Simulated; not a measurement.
Program: an electronic-structure code. Geometries: PBE0-D4/def2-TZVP. ΔE: electronic, gas phase. CBS: MP2 limit from def2 TZ/QZ plus the TZ coupled-cluster correction, frozen cores. This one scheme is used for every species. Functionals use def2-TZVPP. B3LYP here is the variant with VWN-RPA as its local correlation; programs differ in this. One conformer a species, not always the lowest.

Consider the ligand exchange at the Si–C bond: `FC[SiH]([SiH3])[SiH3]` + NH₃ → `N[SiH]([SiH3])[SiH3]` + fluoromethane.

```json
{"level": "PBE-D4", "ΔE (kJ/mol)": "-46.2", "difference from CCSD(T)/CBS": "8.4"}
{"level": "r2SCAN-D4", "ΔE (kJ/mol)": "-52.2", "difference from CCSD(T)/CBS": "2.4"}
{"level": "B3LYP-D4", "ΔE (kJ/mol)": "-55.5", "difference from CCSD(T)/CBS": "-0.9"}
{"level": "PBE", "ΔE (kJ/mol)": "-47.4", "difference from CCSD(T)/CBS": "7.2"}
{"level": "PBE0", "ΔE (kJ/mol)": "-52.3", "difference from CCSD(T)/CBS": "2.3"}
{"level": "HF/def2-TZVPP", "ΔE (kJ/mol)": "-69.5", "difference from CCSD(T)/CBS": "-14.9"}
{"level": "SCS-MP2/def2-TZVPP", "ΔE (kJ/mol)": "-59.4", "difference from CCSD(T)/CBS": "-4.8"}
{"level": "HF/def2-QZVPP", "ΔE (kJ/mol)": "-70.5", "difference from CCSD(T)/CBS": "-15.9"}
{"level": "MP2/def2-QZVPP", "ΔE (kJ/mol)": "-58.2", "difference from CCSD(T)/CBS": "-3.6"}
{"level": "CCSD/CBS(def2)", "ΔE (kJ/mol)": "-56.9", "difference from CCSD(T)/CBS": "-2.3"}
{"level": "CCSD(T)/CBS", "ΔE (kJ/mol)": "-54.6", "difference from CCSD(T)/CBS": "0"}
```

Largest T1 diagnostic among the species: 0.013.

From PBE to PBE0 (25 % exact exchange), in def2-TZVPP and without D4, ΔE moves by −4.9 kJ/mol. In def2-TZVPP, CCSD(T) changes the Hartree–Fock value by +15.3 kJ/mol (the triples alone add +2.3 kJ/mol) and MP2 changes it by +11.9 kJ/mol.

CCSD(T)/CBS has its own doubt, a few kJ/mol and more with outer-core shells, so smaller differences from it don't rank the levels.

Wall times of runs on species here (4 to 14 atoms): PBE0-D4/def2-TZVPP single point (4 runs), 0.46 to 1.8 s each on 2 to 4 threads, plus one NVIDIA H100 GPU for one of the runs; CCSD(T)/def2-QZVPP single point (2 runs), 10 to 16 s each on 2 threads. They ran on AMD EPYC 7R13 or AMD EPYC 9R45 (where recorded). Some hosts and some GPUs were shared with other jobs. The program was a development build.
